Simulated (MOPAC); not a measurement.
MOPAC input (PM7):

```
PM7 FORCE THERMO(298,298) PRECISE LET UHF MS=0.5 GEO-OK AUX(PRECISION=9) THREADS=1
HBF

B    -0.65795400 1    0.12519151 1   -0.00419851 1
F     0.58624765 1   -0.11290047 1    0.00361292 1
H    -1.78041929 1    0.34010663 1   -0.01123441 1
```

The linear geometry used here is a saddle point, not a minimum: both bending modes are imaginary, and the radical is bent in its ground state. The later line "SYSTEM IS A GROUND STATE" is therefore wrong. Despite its footnote, the thermodynamic table counts the two imaginary bends as real vibrations at 318 cm-1, so its vibrational terms and totals don't describe the stable molecule.

From the last part of the output:

```
     H    3   4.031024   0.248850   4.176450

          HEAT OF FORMATION =     -28.618785 KCALS/MOLE

          ZERO POINT ENERGY       5.802 KCAL/MOL

         NOTE: SYSTEM IS NOT A GROUND STATE, THEREFORE ZERO POINT
         ENERGY IS NOT MEANINGFULL. ZERO POINT ENERGY PRINTED
         DOES NOT INCLUDE THE  2 IMAGINARY FREQUENCIES

           NORMAL COORDINATE ANALYSIS (Total motion = 1 Angstrom)

   Root No.       1         2         3         4

                 1 Pi      1 Pi      1 Sig     2 Sig

                -318.2    -318.2    1276.9    2781.5

   x  B    1   -0.0000    0.0000    0.3503   -0.0951
   y  B    1   -0.1448    0.0006   -0.0000   -0.0000
   z  B    1   -0.0006   -0.1448    0.0000    0.0000
   x  F    2    0.0000   -0.0000   -0.2220    0.0064
   y  F    2    0.0391   -0.0002    0.0000    0.0000
   z  F    2    0.0002    0.0391   -0.0000   -0.0000
   x  H    3    0.0000   -0.0000    0.4276    0.8985
   y  H    3    0.8162   -0.0036   -0.0000   -0.0000
   z  H    3    0.0036    0.8162    0.0000    0.0000

           MASS-WEIGHTED COORDINATE ANALYSIS (NORMAL COORDINATES)

   Root No.       1         2         3         4

                 1 Pi      1 Pi      1 Sig     2 Sig

                -318.2    -318.2    1276.9    2781.5

   x  B    1   -0.0000    0.0000    0.7363   -0.3273
   y  B    1   -0.4943    0.0022   -0.0000   -0.0000
   z  B    1   -0.0022   -0.4943    0.0000    0.0000
   x  F    2    0.0000   -0.0000   -0.6186    0.0294
   y  F    2    0.1769   -0.0008    0.0000    0.0000
   z  F    2    0.0008    0.1769   -0.0000   -0.0000
   x  H    3    0.0000   -0.0000    0.2744    0.9445
   y  H    3    0.8511   -0.0038   -0.0000   -0.0000
   z  H    3    0.0038    0.8511    0.0000    0.0000

          DESCRIPTION OF VIBRATIONS

 VIBRATION          2    1Pi         ATOM PAIR     ENERGY CONTRIBUTION    RADIAL
 FREQUENCY          -318.15         B 1 -- H 3         -92.5% (-96.9%)      0.0%
 TRANSITION DIPOLE   0.2590         B 1 -- F 2          -7.5% (-27.6%)      0.0%
 TRAVEL (Ang.)       0.4215
 REDUCED MASS        1.1929
 EFFECTIVE MASS      2.7789
 FORCE CONSTANT     -0.0711

 VIBRATION          3    1Sig        ATOM PAIR     ENERGY CONTRIBUTION    RADIAL
 FREQUENCY          1276.91         B 1 -- F 2         +75.4% (108.3%)    100.0%
 TRANSITION DIPOLE   2.2981         B 1 -- H 3         +24.6% ( 61.9%)    100.0%
 TRAVEL (Ang.)       0.0941
 REDUCED MASS        5.9636
 EFFECTIVE MASS     14.2036
 FORCE CONSTANT      5.7291

 VIBRATION          4    2Sig        ATOM PAIR     ENERGY CONTRIBUTION    RADIAL
 FREQUENCY          2781.52         B 1 -- H 3         +97.5% ( 99.9%)    100.0%
 TRANSITION DIPOLE   0.0059         B 1 -- F 2          +2.5% ( 16.1%)    100.0%
 TRAVEL (Ang.)       0.1618
 REDUCED MASS        0.9260
 EFFECTIVE MASS      1.6451
 FORCE CONSTANT      4.2213

      SYMMETRY NUMBER FOR POINT-GROUP C*v =  1

          SYSTEM IS A GROUND STATE

 HBF

          MOLECULE IS LINEAR

          THERE ARE  4 GENUINE VIBRATIONS IN THIS SYSTEM
          THIS THERMODYNAMICS CALCULATION IS LIMITED TO
          MOLECULES WHICH HAVE NO INTERNAL ROTATIONS

                    CALCULATED THERMODYNAMIC PROPERTIES
                                          *
   TEMP. (K)   PARTITION FUNCTION   H.O.F.    ENTHALPY  HEAT CAPACITY ENTROPY
                                   KCAL/MOL   CAL/MOLE    CAL/K/MOL  CAL/K/MOL

 298.00  VIB.     0.1627D+01                   506.6384     3.4371     2.6675
         ROT.     0.1814D+03                   592.1869     1.9872    12.3221
         INT.     0.2952D+03                  1098.8253     5.4243    14.9897
         TRA.     0.1654D+27                  1480.4672     4.9680    36.2070
         TOT.                      -28.619    2579.2924    10.3923    51.1966

   *: NOTE: HEATS OF FORMATION ARE RELATIVE TO THE
            ELEMENTS IN THEIR STANDARD STATE AT 298K
              (=  Standard Enthalpy of Formation).

            Hvib:  Zero-point energy is not included.
                   frequencies of less than zero cm-1 are not included.
            Hrot = (3/2)RT
            Htra = (3/2)RT + pV = (5/2)RT

            Heat capacity is Cp, not Cv

          For more information, see: HTTP://OpenMOPAC.net/Manual/thermochemistry.html

           FORCE CONSTANT IN CARTESIAN COORDINATES (Millidynes/A)

    ATOM   CHEMICAL       X               Y               Z
   NUMBER   SYMBOL  FORCE CONSTANT  FORCE CONSTANT  FORCE CONSTANT

      1       B       10.908935       -0.157746       -0.157746
      2       F        7.058208       -0.035939       -0.035939
      3       H        4.171105       -0.043587       -0.043587

 **********************
 *                    *
 * JOB ENDED NORMALLY *
 *                    *
 **********************

 == MOPAC DONE ==
```
